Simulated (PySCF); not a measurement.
Run record: geometry optimisation, `C/C(=C\Cl)[CH2][GeH3]`.

Method: PBE0-D3(BJ)/def2-SVP geometry optimisation, gas phase (PySCF 2.14.0). Start geometry: GFN2-xTB. A driver script takes a list of jobs; this job's settings line and coordinates (Å) are shown.

Input:
```
{"job": {"xc": "PBE0", "basis": "def2-SVP", "d3": "d3bj", "grid": 1, "kind": "geom"}, "charge": 0, "multiplicity": 1}
C      1.283392    -0.998342     0.536411
C      0.747955     0.140241    -0.268799
C      1.366366     1.306117    -0.406684
Cl     2.887985     1.687317     0.316628
C     -0.578993    -0.083568    -0.915368
Ge    -2.076278     0.011845     0.384859
H      2.215699    -0.730813     1.024819
H      1.455622    -1.862213    -0.105339
H      0.553023    -1.284982     1.294933
H      0.965320     2.118764    -0.991781
H     -0.598340    -1.065945    -1.390329
H     -0.756940     0.663759    -1.689298
H     -2.003912     1.263984     1.192873
H     -3.386715    -0.012198    -0.337020
H     -2.078599    -1.145977     1.332183
```

Problem. Give the output.

Solution. 
```
step   0  E = -2693.90358187  max force = 0.015515
step   1  E = -2693.90690880  max force = 0.004012
step   2  E = -2693.90707421  max force = 0.001564
step   3  E = -2693.90693495  max force = 0.002818
step   4  E = -2693.90709883  max force = 0.000660
step   5  E = -2693.90711474  max force = 0.000554
step   6  E = -2693.90712304  max force = 0.000469
step   7  E = -2693.90713488  max force = 0.000287
optimisation converged
```

Energies in Eh; «max force» is the largest Cartesian gradient component in Eh/bohr.

Problem. How much energy does the optimisation release, in kJ/mol?

Solution. E(step 0) − E(last step) = 0.003553 Eh, which is 9.3 kJ/mol.

Problem. At which steps does the energy rise by more than 1e-5 Eh?

Solution. At step 3 (+0.14 mEh).

In short: final energy -2693.90713 Eh after 7 steps; dipole 1.64 D.

Problem. Give the final coordinates.

Solution. 0.046 Å rms from the input after alignment:
```
atom  x, y, z in Å
C1     1.5579   -0.6995    0.7936
C2     1.0136    0.4448   -0.0021
C3     1.6471    1.6179   -0.1447
Cl4    3.1703    2.0037    0.5784
C5    -0.3203    0.2491   -0.6571
Ge6   -1.8354    0.3256    0.6079
H7     2.5131   -0.4455    1.2691
H8     1.7125   -1.5766    0.1430
H9     0.8476   -1.0090    1.5775
H10    1.2384    2.4382   -0.7390
H11   -0.3642   -0.7315   -1.1600
H12   -0.5089    1.0178   -1.4220
H13   -1.7721    1.6456    1.3970
H14   -3.1571    0.2572   -0.1819
H15   -1.7889   -0.8564    1.5949
```

The run took 61 s wall on Arm Neoverse V1, one thread, on a shared host, and the process peaked at 0.69 GiB of memory.
Labels such as C1 count atoms from 1, the log's own numbers from 0.
